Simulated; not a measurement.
Nudged elastic band run: B9H2N9O

Input:

```yaml
crystal:
  lattice:
    - [7.53, 0.0, 0.0]
    - [-3.765, 6.521171, 0.0]
    - [0.0, 0.0, 13.0]
  atoms:
    - { symbol: B, position: [0.00207934, 0.00519327, 0.0596868] }
    - { symbol: "N", position: [0.22417787, 0.11619114, 0.05955341] }
    - { symbol: B, position: [0.00227611, 0.33815811, 0.06043815] }
    - { symbol: "N", position: [0.22416492, 0.44950751, 0.05976578] }
    - { symbol: B, position: [0.00250232, 0.67249449, 0.05975732] }
    - { symbol: "N", position: [0.22425635, 0.78292754, 0.05861183] }
    - { symbol: B, position: [0.33521752, 0.00503844, 0.05928289] }
    - { symbol: "N", position: [0.55749838, 0.11617722, 0.05959387] }
    - { symbol: B, position: [0.33514182, 0.33830363, 0.05982055] }
    - { symbol: "N", position: [0.55749856, 0.4495142, 0.06000681] }
    - { symbol: B, position: [0.33526695, 0.67178486, 0.05957301] }
    - { symbol: "N", position: [0.55750842, 0.78284944, 0.05973584] }
    - { symbol: B, position: [0.66858637, 0.00501828, 0.05983145] }
    - { symbol: "N", position: [0.89086055, 0.11619854, 0.05995495] }
    - { symbol: B, position: [0.66804004, 0.33804217, 0.06021639] }
    - { symbol: "N", position: [0.89083373, 0.44958807, 0.06222066] }
    - { symbol: B, position: [0.66856601, 0.67182026, 0.05974689] }
    - { symbol: "N", position: [0.89085396, 0.78288857, 0.05963068] }
    - { symbol: O, position: [0.94471148, 0.54603181, 0.30832297] }
    - { symbol: H, position: [0.86718875, 0.61361455, 0.32429125] }
    - { symbol: H, position: [0.90355457, 0.49622003, 0.23842039] }
basis:
  ecutwfc: 420.0
kpoints:
  mp_grid: { grid: [2, 2, 1] }
hamiltonian:
  xc: pbe
  dispersion: d3bj
scf:
  occupations: { method: gaussian, width: 0.05 }
  lower_state_search: "off"
neb:
  images: 5
  f_tol: 0.03
  initial_path: idpp
  max_iterations: 47
  spring: 10.0
  final_atoms:
    - { symbol: B, position: [0.0019197, 0.00501828, 0.05983145] }
    - { symbol: "N", position: [0.22419388, 0.11619854, 0.05995495] }
    - { symbol: B, position: [0.00137337, 0.33804217, 0.06021639] }
    - { symbol: "N", position: [0.22416706, 0.44958807, 0.06222066] }
    - { symbol: B, position: [0.00189934, 0.67182026, 0.05974689] }
    - { symbol: "N", position: [0.22418729, 0.78288857, 0.05963068] }
    - { symbol: B, position: [0.33541267, 0.00519327, 0.0596868] }
    - { symbol: "N", position: [0.5575112, 0.11619114, 0.05955341] }
    - { symbol: B, position: [0.33560944, 0.33815811, 0.06043815] }
    - { symbol: "N", position: [0.55749825, 0.44950751, 0.05976578] }
    - { symbol: B, position: [0.33583565, 0.67249449, 0.05975732] }
    - { symbol: "N", position: [0.55758968, 0.78292754, 0.05861183] }
    - { symbol: B, position: [0.66855085, 0.00503844, 0.05928289] }
    - { symbol: "N", position: [0.89083171, 0.11617722, 0.05959387] }
    - { symbol: B, position: [0.66847515, 0.33830363, 0.05982055] }
    - { symbol: "N", position: [0.89083189, 0.4495142, 0.06000681] }
    - { symbol: B, position: [0.66860028, 0.67178486, 0.05957301] }
    - { symbol: "N", position: [0.89084175, 0.78284944, 0.05973584] }
    - { symbol: O, position: [1.27804481, 0.54603181, 0.30832297] }
    - { symbol: H, position: [1.20052208, 0.61361455, 0.32429125] }
    - { symbol: H, position: [1.2368879, 0.49622003, 0.23842039] }
  order_check: true
```

Command:

```bash
$ dft run input.yaml --threads 1 --pin off --max-ram 3072MiB --backend cpu --events-out ev --progress --plain --runs-dir out
```

Output, in part (warnings, iteration lines):

```
NEB end point (image 0): max|allowed force component| = 5.827e-3 eV/Å (the criterion of neb.relax_end_points is 1.000e-2)
NEB end point (image 6): max|allowed force component| = 5.833e-3 eV/Å (the criterion of neb.relax_end_points is 1.000e-2)
NEB iter   1: max|band force component| = 1.732e0 eV/Å  barrier→ = 0.0866 eV  barrier← = 0.0866 eV  Δτ_max = 0.1714 Å  (49 SCF iters)
NEB iter   2: max|band force component| = 7.391e-1 eV/Å  barrier→ = 0.0389 eV  barrier← = 0.0389 eV  Δτ_max = 0.1579 Å  (40 SCF iters)
NEB iter   3: max|band force component| = 1.781e-1 eV/Å  barrier→ = 0.0252 eV  barrier← = 0.0252 eV  CI = image 3  Δτ_max = 0.1482 Å  (36 SCF iters)
NEB iter   4: max|band force component| = 9.650e-2 eV/Å  barrier→ = 0.0236 eV  barrier← = 0.0236 eV  CI = image 3  Δτ_max = 0.1189 Å  (36 SCF iters)
NEB iter   5: max|band force component| = 3.760e-2 eV/Å  barrier→ = 0.0228 eV  barrier← = 0.0228 eV  CI = image 3  Δτ_max = 0.0682 Å  (34 SCF iters)
NEB iter   6: max|band force component| = 7.321e-2 eV/Å  barrier→ = 0.0227 eV  barrier← = 0.0227 eV  CI = image 3  Δτ_max = 0.0349 Å  (32 SCF iters)
NEB iter   7: max|band force component| = 5.322e-2 eV/Å  barrier→ = 0.0226 eV  barrier← = 0.0226 eV  CI = image 3  Δτ_max = 0.0349 Å  (28 SCF iters)
NEB iter   8: max|band force component| = 1.491e-2 eV/Å  barrier→ = 0.0226 eV  barrier← = 0.0226 eV  CI = image 3  CI's point: of a kind that is not told: the force calls were inconclusive, a negative curvature could not be distinguished from the path's own, the only one lies far off the path, or fixed occupations may fill a level only in part  Δτ_max = 0.0000 Å  (348 SCF iters)
```

The run converged. By the program's own check the climbing image is of a kind that is not told: the force calls were inconclusive, a negative curvature could not be distinguished from the path's own, the only one lies far off the path, or fixed occupations may fill a level only in part (lowest curvatures found: -0.18 and 0.00 eV/Å²). Limits of this set-up: slab without dipole correction.

Final band:

```tsv
image	path coordinate (Å)	energy (eV)
0	0.00	0.000
1	0.92	-0.001
2	1.84	0.007
3	2.76	0.023
4	3.39	0.011
5	4.02	0.001
6	4.66	0.000
```

Time of the run: 8.9 min on 1 thread of Intel(R) Xeon(R) Platinum 8488C (Sapphire Rapids) (shared host), peak memory 1.2 GiB.
